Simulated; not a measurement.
Reactions of CH₆OS₂Si, SMILES `OC(S)S[SiH3]`.

Isolated molecules relaxed with PBE0-D4/def2-TZVP; ΔE leaves out vibrations. CBS: MP2 limit from def2 TZ/QZ plus the TZ coupled-cluster correction, frozen cores. This one scheme is used for every species. Functionals use def2-TZVPP. B3LYP here is the variant with VWN-RPA as its local correlation; programs differ in this. For Se outer-core shells are correlated without core-valence functions, which leaves a few kJ/mol of doubt a bond. Scalar relativity is left out up to krypton. One conformer a species, not always the lowest.

| reaction | CCSD(T)/CBS(def2) (eV) |
| --- | --- |
| `OC(S)S[SiH3]` + H₂ → `[SiH3]SCS` + H₂O | ? |
| `OC(S)S[SiH3]` → `OC([SiH3])(S)S` | 0.84 |
| `OC(S)S[SiH3]` + `C[SeH]` → `C[Se][SiH3]` + `OC(S)S` | -0.02 |
| `OC(S)S[SiH3]` → `OC(S)S` + `[SiH2]` | 3.06 |
| `OC(S)S[SiH3]` + `C#CN` → `C#CN[SiH3]` + `OC(S)S` | 0.09 |
| `OC(S)S[SiH3]` + `CC(O)(O)F` → `OC(O)(F)[SiH3]` + `CSC(O)S` | 1.33 |
| `OC(S)S[SiH3]` + H₂ → `OCS` + `[SiH3]S` | ? |
| `OC(S)S[SiH3]` + H–F → `OC(F)S[SiH3]` + H₂S | 0.06 |
| `OC(S)S[SiH3]` → `OCS[SiH2]S` | ? |
| `OC(S)S[SiH3]` + `[NH2][AlH][Cl]` → `[SiH3][NH][AlH][Cl]` + `OC(S)S` | 0.09 |

(1) Fill in the missing values. (Estimate.)

Largest T1 diagnostic: 0.014, for `[SiH2]`.

## Answers

(1) The program gave: `OC(S)S[SiH3]` + H₂ → `[SiH3]SCS` + H₂O: -1.02 eV; `OC(S)S[SiH3]` + H₂ → `OCS` + `[SiH3]S`: -0.55 eV; `OC(S)S[SiH3]` → `OCS[SiH2]S`: -1.16 eV.

Wall-clock times of runs on species here (2 to 11 atoms): PBE0-D4/def2-TZVPP single point (22 runs), 0.05 to 7 s each; CCSD(T)/def2-TZVPP single point (22 runs), 0.1 s to 7.9 min each. They ran on 2 to 4 threads of various AMD EPYC, Arm Neoverse and Intel Xeon processors (where recorded). Some hosts were shared, so the times are rough. The program was a development build.
